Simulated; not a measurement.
Consider the formal loss of a carbene: `CCC[SiH2]S` → `[CH2]` (triplet) + `CC[SiH2]S`.

Gas-phase electronic energies from the program, PBE0-D4/def2-TZVP geometries. CCSD(T)/CBS is the MP2 limit (def2-TZVPP, def2-QZVPP) plus CCSD(T) − MP2 in def2-TZVPP, frozen cores. This one scheme is used for every species. DFT in def2-TZVPP. Triplets are unrestricted, without spin–orbit coupling. One conformer a species, not always the lowest.

Problem. Is it downhill or uphill in electronic energy at CCSD(T)/CBS, and by how much? (Estimate.)

Solution. Computed: Uphill: ΔE = +438.5 kJ/mol.

Problem. What do these levels give: PBE0-D4, ωB97M-V, MP2/def2-TZVPP, SCS-MP2/def2-TZVPP, HF/def2-QZVPP, HF/CBS(def2)? (An estimate is asked.)

Solution. The calculation gave: PBE0-D4 434.8, ωB97M-V 439.8, MP2/def2-TZVPP 440.3, SCS-MP2/def2-TZVPP 440.2, HF/def2-QZVPP 288.6, HF/CBS(def2) 288.6 kJ/mol.

Largest T1 diagnostic among the species: 0.011.

In def2-TZVPP, CCSD(T) changes the Hartree–Fock value by +138.6 kJ/mol (the triples alone add +11.4 kJ/mol) and MP2 changes it by +151.9 kJ/mol. The D4 term adds +11.7 kJ/mol with B3LYP and +6.5 kJ/mol with PBE0; it sums over pairs of atoms, weighted by their polarisabilities, and B3LYP, whose exchange is more repulsive, gets the larger term. From PBE to PBE0 (25 % exact exchange), in def2-TZVPP and without D4, ΔE moves by −7.0 kJ/mol.

B3LYP here is the variant with VWN-RPA as its local correlation; programs differ in this.

Wall times of runs on species here (3 to 15 atoms): PBE0-D4/def2-TZVPP single point (3 runs), 0.5 to 3 s each on 2 to 4 threads, plus one NVIDIA H100 GPU for one of the runs; PBE0-D4/def2-TZVP vibrational analysis (2 runs), 1.9 s to 2.6 min each on 2 to 4 threads. They ran on AMD EPYC 7R13 or Intel Xeon Platinum 8259CL. The hosts and some GPUs were shared with other jobs. The program was a development build.
